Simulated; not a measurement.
Reactions of `NB([SeH])CO`.

Calculated with an electronic-structure code (gas phase, PBE0-D4/def2-TZVP geometries, no zero-point term in ΔE). CCSD(T)/CBS adds triple-zeta CCSD(T) − MP2 to the extrapolated MP2 energy (def2 sets, frozen cores). This one scheme is used for every species, atoms too. Functionals use def2-TZVPP. Open shells (•) are unrestricted, without spin–orbit coupling. Spin–orbit coupling would lower the free atoms: a little for B, C, O; clearly for Se. Elements past krypton have def2 core potentials. For Sb, Se outer-core shells are correlated without core-valence functions, so the limit isn't a true one: a few kJ/mol of doubt a bond, and 10 to 20 or more in all where bonds break to atoms. Scalar relativity is left out up to krypton. One conformer a species, not always the lowest.

```json
{"reaction": "`NB([SeH])CO` + `[SiH3][SbH2]` → `OC[SiH2][SbH2]` + `NB[SeH]`", "CCSD(T)/CBS(def2) (kJ/mol)": "?"}
{"reaction": "`NB([SeH])CO` + H₂O → `NB(O)CO` + H₂Se", "CCSD(T)/CBS(def2) (kJ/mol)": "-42"}
{"reaction": "`NB([SeH])CO` → `[CH2]` (triplet) + `NB(O)[SeH]`", "CCSD(T)/CBS(def2) (kJ/mol)": "283"}
{"reaction": "`NB([SeH])CO` → `B[Se]C(N)O`", "CCSD(T)/CBS(def2) (kJ/mol)": "186"}
{"reaction": "`NB([SeH])CO` + `[OH][Al]([F])[F]` → `[F][Al]([F])[SeH]` + `NB(O)CO`", "CCSD(T)/CBS(def2) (kJ/mol)": "-30"}
{"reaction": "`NB([SeH])CO` → B• + C• + 6 H• + N• + O• + Se•", "CCSD(T)/CBS(def2) (kJ/mol)": "?"}
{"reaction": "`NB([SeH])CO` + H₂O → `NB(O)[SeH]` + CH₃OH", "CCSD(T)/CBS(def2) (kJ/mol)": "-92"}
{"reaction": "`NB([SeH])CO` + NH₃ → `NB(N)CO` + H₂Se", "CCSD(T)/CBS(def2) (kJ/mol)": "?"}
{"reaction": "`NB([SeH])CO` + `BN` → `BNCO` + `NB[SeH]`", "CCSD(T)/CBS(def2) (kJ/mol)": "34"}
{"reaction": "`NB([SeH])CO` → `NCB(O)[SeH]`", "CCSD(T)/CBS(def2) (kJ/mol)": "-14"}
```

Q: Fill in the missing values. (Best estimate.)

A: Computed: `NB([SeH])CO` + `[SiH3][SbH2]` → `OC[SiH2][SbH2]` + `NB[SeH]`: +12.2 kJ/mol; `NB([SeH])CO` → B• + C• + 6 H• + N• + O• + Se•: +4041.8 kJ/mol; `NB([SeH])CO` + NH₃ → `NB(N)CO` + H₂Se: -21.1 kJ/mol.

Largest T1 diagnostic: 0.014, for B•.

Wall times of runs on species here (3 to 12 atoms): PBE0-D4/def2-TZVPP single point (18 runs), 0.2 to 4.2 s each on 2 to 4 threads; PBE0-D4/def2-TZVP relaxation (18 runs), 0.8 to 69 s each on 2 to 4 threads; CCSD(T)/def2-TZVPP single point (18 runs), 0.3 s to 5.6 min each on 2 to 4 threads, plus one NVIDIA H100 GPU for one of the runs; PBE0-D4/def2-TZVP vibrational analysis (15 runs), 0.8 s to 3.2 min each on 2 to 4 threads. They ran on various AMD EPYC, Arm Neoverse and Intel Xeon processors (where recorded). Some hosts and some GPUs were shared with other jobs. The program was a development build.
